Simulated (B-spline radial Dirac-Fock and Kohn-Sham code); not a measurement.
## Kohn-Sham estimates against Dirac-Fock for the levels of Am⁺

System: the Am⁺ ion, configuration 1s2 2s2 2p6 3s2 3p6 3d10 4s2 4p6 4d10 4f14 5s2 5p6 5d10 5f8 6s2 6p6 (an excited configuration).

The density-functional columns are spherical, spin-unpolarised Dirac-Kohn-Sham results without Breit or QED terms: −ε is minus the orbital energy of the initial state and ΔSCF the difference of two total energies. The reference in the last column comes from Dirac-Fock (average of configuration) total-energy differences with a finite nucleus, the Breit interaction including its frequency dependence, and self-energy and vacuum-polarisation corrections. All numbers are from a radial finite-basis atomic code, in eV; a selection of levels is shown. For the 1s level of heavy atoms much of the gap between ΔSCF and the reference is the Breit and QED part, -824.6 eV here; for other levels the error of the functional can be larger.

```
level    PBE −ε  PBE ΔSCF  Dirac-Fock
   1s  125079.1  125892.3    124973.8
   2s   23650.1   23804.0     23816.7
2p1/2   22859.6   23063.9     22954.1
2p3/2   18365.4   18519.5     18513.4
   3s    6031.8    6076.1      6143.3
3p1/2    5665.0    5713.7      5752.6
3p3/2    4620.7    4661.3      4712.1
3d3/2    4035.5    4085.5      4102.4
3d5/2    3827.4    3874.8      3897.7
   4s    1565.5    1583.6      1631.1
4p1/2    1397.2    1415.5      1452.6
4p3/2    1120.6    1136.7      1174.6
4d3/2     851.7     868.1       891.3
4d5/2     801.4     817.2       840.7
4f5/2     447.5     464.3       466.0
4f7/2     434.1     450.5       452.9
   5s     352.1     360.3       376.1
5p1/2     285.0     292.9       303.4
5p3/2     217.0     224.2       236.3
5d3/2     118.3     125.1       127.5
5d5/2     108.2     114.8       117.4
   5f      4.93     10.14        6.38
   6s     52.98     58.34       59.82
6p1/2     33.84     38.96       37.37
6p3/2     23.71     28.48       26.90
```

Values without a named source are computed, but for edge energies of neutral atoms, which are taken from tables.
